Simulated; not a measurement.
`CC[SiH2]F` → `CC[Si]F` + H₂  (silylene formation by 1,1-elimination)

Program: an electronic-structure code. Geometries: PBE0-D4/def2-TZVP. ΔE: electronic, gas phase. CBS: MP2 limit from def2 TZ/QZ plus the TZ coupled-cluster correction, frozen cores. This one scheme is used for every species. Each species was taken in one conformer, which may not be the lowest.

`CC[SiH2]F`:

Z-matrix (Å, degrees):
```
C
C 1 1.527
H 1 1.092 2 111.3
H 1 1.093 2 111.5 3 120.1
H 1 1.093 2 111.4 3 -119.8
Si 2 1.859 1 114.0 3 60.3
H 2 1.097 1 110.7 3 -178.9
H 2 1.096 1 110.7 3 -61.9
F 6 1.606 2 109.3 1 -59.8
H 6 1.486 2 111.3 1 58.2
H 6 1.486 2 111.7 1 -178.5
```

`CC[Si]F`:

Z-matrix (Å, degrees):
```
C
C 1 1.523
H 1 1.091 2 111.2
H 1 1.093 2 111.9 3 120.8
H 1 1.093 2 111.2 3 -119.1
Si 2 1.891 1 119.6 3 53.8
H 2 1.106 1 110.7 3 -64.6
H 2 1.099 1 112.0 3 -179.7
F 6 1.621 2 100.1 1 -19.4
```

H₂:

Z-matrix (Å, degrees):
```
H
H 1 0.746
```

```csv
species,MP2/def2-SVP energy (Eh)
`CC[SiH2]F`,-468.59419
`CC[Si]F`,-467.35383
H₂,-1.15525
```

Work out ΔE.

ΔE = (-467.35383) + (-1.15525) − (-468.59419) = 0.08511 Eh = +53.4 kcal/mol. CCSD(T)/CBS gives +51.6 kcal/mol.

Largest T1 diagnostic among the species: 0.013.

From PBE to PBE0 (25 % exact exchange), in def2-TZVPP and without D4, ΔE moves by +4.5 kcal/mol. Leaving LDA and LC-ωPBE aside and taking each functional with its dispersion term where it has one, the values, not all of them listed here, spread over 11.0 kcal/mol, from BLYP-D4 to r2SCAN0-D4. LDA lies +5.8 kcal/mol from PBE without D4. In def2-TZVPP, CCSD(T) changes the Hartree–Fock value by −4.6 kcal/mol (the triples alone add −0.8 kcal/mol) and MP2 changes it by −2.1 kcal/mol.

Wall times of runs on species here (2 to 11 atoms): BLYP-D4/def2-TZVPP single point (3 runs), 0.1 to 2.1 s each on 2 threads; PBE0-D4/def2-TZVP vibrational analysis (3 runs), 0.15 s to 1.7 min each on 2 threads, plus one NVIDIA H100 GPU for one of the runs. The processor was AMD EPYC 7R13 (where recorded). Some hosts and some GPUs were shared, so the times are rough. The program was a development build.
